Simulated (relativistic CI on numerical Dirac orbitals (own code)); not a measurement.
Crystal-field levels of Fm⁴⁺, 5f10

Calculated by Dirac-Coulomb-Breit CI, separate exchange-only KLI orbitals for each configuration, model QED (radiative potential, 1s self-energy scaled to tabulated hydrogen-like ionisation energies), one configuration in a parametric crystal field, unscaled Slater integrals (own radial code). With so little scaling, terms lie 10 to 35 % too far apart, which can change the order of excited levels.

Field parameters in Wybourne normalisation. The field is a parameter set, without covalency.

S and J are read from ⟨S²⟩ = S(S + 1) and ⟨J²⟩ = J(J + 1) of each level; they are not fictitious spins.

D3h, B20 = 230, B40 = -2720, B60 = 460, B66 = 1520 cm⁻¹, the lowest 16 levels:

```tsv
E (cm⁻¹)	Degeneracy	S	J
0.0	2	1.82	8.00
4.2	1	1.82	8.00
14.6	2	1.82	8.00
55.8	1	1.82	8.00
161	1	1.81	8.00
262	2	1.81	8.00
387	2	1.81	8.00
469	1	1.81	8.00
501	2	1.81	8.00
545	2	1.81	8.00
563	1	1.81	8.00
12395	2	1.91	6.97
12428	2	1.92	6.98
12458	1	1.91	6.97
12467	1	1.92	6.99
12484	1	1.92	6.99
```

D3h, B20 = -770, B40 = -1700, B60 = -540, B66 = 2570 cm⁻¹, the lowest 10 levels:

| E (cm⁻¹) | Degeneracy | S | J |
| --- | --- | --- | --- |
| 0.0 | 1 | 1.82 | 8.00 |
| 15.6 | 2 | 1.82 | 8.00 |
| 24.9 | 1 | 1.82 | 8.00 |
| 26.4 | 2 | 1.82 | 8.00 |
| 285 | 1 | 1.81 | 8.00 |
| 332 | 2 | 1.81 | 8.00 |
| 614 | 2 | 1.81 | 8.00 |
| 688 | 1 | 1.81 | 8.00 |
| 720 | 2 | 1.80 | 8.00 |
| 780 | 2 | 1.80 | 8.00 |

C2v, B20 = 1320, B22 = -1060, B40 = -3200, B42 = -200, B44 = -740, B60 = 690, B62 = 630, B64 = 1640, B66 = 60 cm⁻¹, the lowest 16 levels:

| E (cm⁻¹) | Degeneracy | S | J |
| --- | --- | --- | --- |
| 0.0 | 1 | 1.82 | 8.00 |
| 0.3 | 1 | 1.82 | 8.00 |
| 55.8 | 1 | 1.82 | 8.00 |
| 56.5 | 1 | 1.82 | 8.00 |
| 201 | 1 | 1.82 | 8.00 |
| 205 | 1 | 1.82 | 8.00 |
| 256 | 1 | 1.81 | 8.00 |
| 259 | 1 | 1.81 | 8.00 |
| 402 | 1 | 1.81 | 8.00 |
| 445 | 1 | 1.81 | 8.00 |
| 502 | 1 | 1.81 | 8.00 |
| 518 | 1 | 1.81 | 8.00 |
| 552 | 1 | 1.81 | 8.00 |
| 672 | 1 | 1.80 | 8.00 |
| 690 | 1 | 1.80 | 8.00 |
| 795 | 1 | 1.80 | 8.00 |

The next free-ion level lies 12275 cm⁻¹ above the lowest; the field splits the ground level into components whose J stays near 8 as long as their spread is small against that gap.

Levels of this model without a field, named by their leading LS term: 5I_8 0, 5I_7 12275, 3G_5 14734, 5I_6 16649, 3D_2 17976, 5I_4 22982, 5I_5 23056, 5F_4 24006 cm⁻¹.
